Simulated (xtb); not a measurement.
Relaxation of In(Me)3 (intended: SMILES [CH3][In]([CH3])[CH3]; bond C2-H4 stretched by 0.9 A). Method: GFN2-xTB as run in xtb.

```bash
xtb start.xyz --gfn 2 --chrg 0 --uhf 0 --ohess vtight --cycles 600 --iterations 500
```

```xyz
13

In     0.028095     0.051499    -0.022504
C      1.572061    -1.518487     0.419706
H      1.985962    -1.916758    -0.506354
H      0.740788    -3.013276     1.436316
H      2.384269    -1.095340     1.009444
C     -2.126044    -0.525106    -0.268787
H     -2.417768    -0.474720    -1.317601
H     -2.754901     0.159325     0.299442
H     -2.286242    -1.540325     0.093112
C      0.640989     2.197902    -0.256166
H     -0.192447     2.853107    -0.006481
H      0.945657     2.399046    -1.283013
H      1.479880     2.422721     0.402710
```

Output:

```
   -------------------------------------------------
          |                Calculation Setup                |
           -------------------------------------------------

          program call               : xtb start.xyz --gfn 2 --chrg 0 --uhf 0 --ohess vtight --cycles 600 --iterations 500
          coordinate file            : start.xyz


molecular fragmentation (1/2 indicates fragments):
1112111111111
# atoms in fragment 1/2:    12     1
 fragment masses (1/2) :      158.91        1.01
CMA distance (Bohr)    :   6.590
constraining FC (au)   :  0.0500

           -------------------------------------------------
          |                 G F N 2 - x T B                 |
           -------------------------------------------------

        Reference                      10.1021/acs.jctc.8b01176
      * Hamiltonian:
        H0-scaling (s, p, d)           1.850000    2.230000    2.230000
        zeta-weighting                 0.500000
      * Dispersion:
        s8                             2.700000
        a1                             0.520000
        a2                             5.000000
        s9                             5.000000
      * Repulsion:
        kExp                           1.500000    1.000000
        rExp                           1.000000
      * Coulomb:
        alpha                          2.000000
        third order                    shell-resolved
        anisotropic                    true
        a3                             3.000000
        a5                             4.000000
        cn-shift                       1.200000
        cn-exp                         4.000000
        max-rad                        5.000000


          ...................................................
          :                      SETUP                      :
          :.................................................:
          :  # basis functions                  31          :
          :  # atomic orbitals                  30          :
          :  # shells                           18          :
          :  # electrons                        24          :
          :  max. iterations                   500          :
          :  Hamiltonian                  GFN2-xTB          :
          :  restarted?                      false          :
          :  GBSA solvation                  false          :
          :  PC potential                    false          :
          :  electronic temp.          300.0000000     K    :
          :  accuracy                    1.0000000          :
          :  -> integral cutoff          0.2500000E+02      :
          :  -> integral neglect         0.1000000E-07      :
          :  -> SCF convergence          0.1000000E-05 Eh   :
          :  -> wf. convergence          0.1000000E-03 e    :
          :  Broyden damping             0.4000000          :
          :  net charge                          0          :
          :  unpaired electrons                  0          :
          ...................................................

 iter      E             dE          RMSdq      gap      omega  full diag
   1    -12.0477681 -0.120478E+02  0.211E+01    2.47       0.0  T
   2    -12.0374507  0.103174E-01  0.798E+00    2.19       1.0  T
   3    -11.5767419  0.460709E+00  0.119E+01    3.03       1.0  T
   4    -12.1581261 -0.581384E+00  0.567E+00    2.38       1.0  T
   5    -12.1859538 -0.278276E-01  0.213E+00    2.45       1.0  T
   6    -12.1877942 -0.184045E-02  0.752E-01    2.54       1.0  T
   7    -12.1880517 -0.257419E-03  0.248E-01    2.58       1.0  T
   8    -12.1881427 -0.910945E-04  0.567E-02    2.58       1.0  T
   9    -12.1881421  0.651109E-06  0.503E-02    2.58       1.0  T
  10    -12.1881433 -0.123474E-05  0.283E-02    2.57       1.0  T
  11    -12.1881438 -0.430910E-06  0.858E-03    2.57       3.2  T
  12    -12.1881438 -0.333311E-07  0.198E-03    2.57      14.0  T
  13    -12.1881438 -0.324230E-08  0.451E-04    2.57      61.4  T
  14    -12.1881438 -0.104941E-08  0.995E-05    2.57     278.7  T

   *** convergence criteria satisfied after 14 iterations ***

         #    Occupation            Energy/Eh            Energy/eV
      -------------------------------------------------------------
         1        2.0000           -0.5748026             -15.6412
       ...           ...                  ...                  ...
         6        2.0000           -0.4648590             -12.6495
         7        2.0000           -0.4622185             -12.5776
         8        2.0000           -0.4610448             -12.5457
         9        2.0000           -0.4587374             -12.4829
        10        2.0000           -0.4056092             -11.0372
        11        2.0000           -0.3741066             -10.1800
        12        2.0000           -0.3720165             -10.1231 (HOMO)
        13                         -0.2775543              -7.5526 (LUMO)
[...]

Topologies differ in total number of bonds
Writing topology from bond orders to xtbtopo.mol

molecular dipole:
                 x           y           z       tot (Debye)
 q only:        0.021      -0.004       0.004
   full:        0.019      -0.003       0.003       0.049
molecular quadrupole (traceless):
                xx          xy          yy          xz          yz          zz
 q only:       -0.094      -0.096       0.055       0.015       0.004       0.038
  q+dip:        0.661      -0.077       0.883       0.399      -0.417      -1.544
   full:       -1.330      -0.152      -1.259      -0.643       0.619       2.589

           -------------------------------------------------
          |                Geometry Summary                 |
           -------------------------------------------------

      molecular mass/u    :      159.9217611
   center of mass at/Å    :        0.0186931      -0.0036296       0.0038017
  moments of inertia/u·Å² :        0.1261153E+03   0.1315659E+03   0.2482311E+03
rotational constants/cm⁻¹ :        0.1336684E+00   0.1281307E+00   0.6791103E-01

 * 9 selected distances

     #   Z          #   Z                                           value/Å
     2   6 C        3   1 H                                       1.0899495
     2   6 C        4   1 H                                       1.0900074 (max)
     2   6 C        5   1 H                                       1.0890106
     6   6 C        7   1 H                                       1.0897276
     6   6 C        8   1 H                                       1.0898736
     6   6 C        9   1 H                                       1.0888659 (min)
    10   6 C       11   1 H                                       1.0893756
    10   6 C       12   1 H                                       1.0897983
    10   6 C       13   1 H                                       1.0895081

 * 1 distinct bonds (by element types)

   Z      Z             #   av. dist./Å        max./Å        min./Å
   1 H    6 C           9     1.0895685     1.0900074     1.0888659

           -------------------------------------------------
          |               Frequency Printout                |
           -------------------------------------------------
 projected vibrational frequencies (cm⁻¹)
eigval :       -0.00    -0.00    -0.00     0.00     0.00     0.00
eigval :       23.90    31.10    46.29    94.79    96.21    96.30
eigval :      384.37   452.46   452.96   534.98   543.41   546.25
eigval :      624.18   628.35   630.07  1201.99  1202.77  1220.57
eigval :     1447.57  1448.51  1449.19  1454.22  1454.53  1456.05
eigval :     2963.61  2968.25  2969.83  2971.48  2972.33  2973.59
eigval :     2975.51  2982.19  2984.10
 reduced masses (amu)
   1: 54.76   2: 31.81   3: 76.10   4: 84.81   5: 24.78   6:  9.88   7:  1.30   8:  1.31
   9:  1.24  10: 19.84  11: 28.26  12: 26.24  13: 10.17  14: 27.58  15: 26.89  16:  2.32
  17:  2.30  18:  2.31  19:  5.35  20:  4.25  21:  4.15  22:  2.90  23:  2.91  24:  2.61
  25:  1.68  26:  1.70  27:  1.70  28:  1.66  29:  1.67  30:  1.69  31:  1.31  32:  1.97
  33:  1.94  34:  1.48  35:  1.72  36:  1.60  37:  1.85  38:  1.87  39:  1.83
 IR intensities (km·mol⁻¹)
   1:  0.00   2:  0.00   3:  0.00   4:  0.00   5:  0.00   6:  0.00   7:  0.00   8:  0.00
   9:  0.01  10:  3.01  11:  1.51  12:  1.71  13:  0.03  14: 57.95  15: 55.13  16:  0.21
  17:  0.03  18:  0.09  19:109.50  20:148.09  21:142.05  22: 19.09  23: 17.08  24:  0.01
  25:  1.03  26:  0.48  27:  0.08  28:  1.28  29:  0.90  30:  0.40  31:  0.30  32:  4.01
  33: 12.58  34:  9.17  35: 63.24  36: 30.09  37: 11.06  38: 89.88  39: 90.49
 Raman intensities (Ä⁴*amu⁻¹)
   1:  0.00   2:  0.00   3:  0.00   4:  0.00   5:  0.00   6:  0.00   7:  0.00   8:  0.00
   9:  0.00  10:  0.00  11:  0.00  12:  0.00  13:  0.00  14:  0.00  15:  0.00  16:  0.00
  17:  0.00  18:  0.00  19:  0.00  20:  0.00  21:  0.00  22:  0.00  23:  0.00  24:  0.00
  25:  0.00  26:  0.00  27:  0.00  28:  0.00  29:  0.00  30:  0.00  31:  0.00  32:  0.00
  33:  0.00  34:  0.00  35:  0.00  36:  0.00  37:  0.00  38:  0.00  39:  0.00
Molecule has no symmetry elements
It seems to be the C1 point group
 output can be read by thermo (or use thermo option).
 writing <g98.out> molden fake output.
 recommended (thermochemical) frequency scaling factor: 1.0
           -------------------------------------------------
          |             Thermodynamic Functions             |
           -------------------------------------------------

c1  symmetry found (for desy threshold:  0.10E+00) used in thermo

          ...................................................
          :                      SETUP                      :
          :.................................................:
          :  # frequencies                          33      :
          :  # imaginary freq.                       0      :
          :  linear?                             false      :
          :  only rotor calc.                    false      :
          :  symmetry                               c1      :
          :  rotational number                       1      :
          :  scaling factor                  1.0000000      :
          :  rotor cutoff                   50.0000000 cm⁻¹ :
          :  imag. cutoff                  -20.0000000 cm⁻¹ :
          :.................................................:

    mode    ω/cm⁻¹     T·S(HO)/kcal·mol⁻¹    T·S(FR)/kcal·mol⁻¹   T·S(vib)
   ------------------------------------------------------------------------
       1     23.90    -1.87246 (  4.96%)    -1.27395 ( 95.04%)    -1.30366
       2     31.10    -1.71677 ( 13.02%)    -1.19627 ( 86.98%)    -1.26403
       3     46.29    -1.48183 ( 42.34%)    -1.07878 ( 57.66%)    -1.24944
       4     94.79    -1.06103 ( 92.81%)    -0.86675 (  7.19%)    -1.04707
       5     96.21    -1.05236 ( 93.20%)    -0.86234 (  6.80%)    -1.03944
       6     96.30    -1.05183 ( 93.22%)    -0.86208 (  6.78%)    -1.03898
   ------------------------------------------------------------------------

   temp. (K)  partition function   enthalpy   heat capacity  entropy
                                   cal/mol     cal/K/mol   cal/K/mol   J/K/mol
 298.15  VIB  0.145E+05             4261.690     20.976     28.991
         ROT  0.155E+06              888.752      2.981     26.731
         INT  0.224E+10             5150.442     23.957     55.722
         TR   0.196E+28             1481.254      4.968     41.099
         TOT                        6631.6963    28.9254    96.8213   405.1004

       T/K    H(0)-H(T)+PV         H(T)/Eh          T*S/Eh         G(T)/Eh
   ------------------------------------------------------------------------
    298.15    0.105683E-01    0.111450E+00    0.460029E-01    0.654469E-01
   ------------------------------------------------------------------------

         :::::::::::::::::::::::::::::::::::::::::::::::::::::
         ::                  THERMODYNAMIC                  ::
         :::::::::::::::::::::::::::::::::::::::::::::::::::::
         :: total free energy         -12.086805790551 Eh   ::
         ::.................................................::
         :: total energy              -12.152252684419 Eh   ::
         :: zero point energy           0.100881551741 Eh   ::
         :: G(RRHO) w/o ZPVE           -0.035434657874 Eh   ::
         :: G(RRHO) contrib.            0.065446893868 Eh   ::
         :::::::::::::::::::::::::::::::::::::::::::::::::::::

optimized geometry written to: xtbopt.xyz


           -------------------------------------------------
          | TOTAL ENERGY              -12.152252684419 Eh   |
          | TOTAL ENTHALPY            -12.040802851956 Eh   |
          | TOTAL FREE ENERGY         -12.086805790551 Eh   |
          | GRADIENT NORM               0.000312935057 Eh/α |
          | HOMO-LUMO GAP               3.769140305768 eV   |
           -------------------------------------------------
```

xtb reports convergence, with a final gradient norm of 0.00031 Eh/bohr and no imaginary frequencies. The stretched C-H bond has closed again, giving intact In(Me)3.
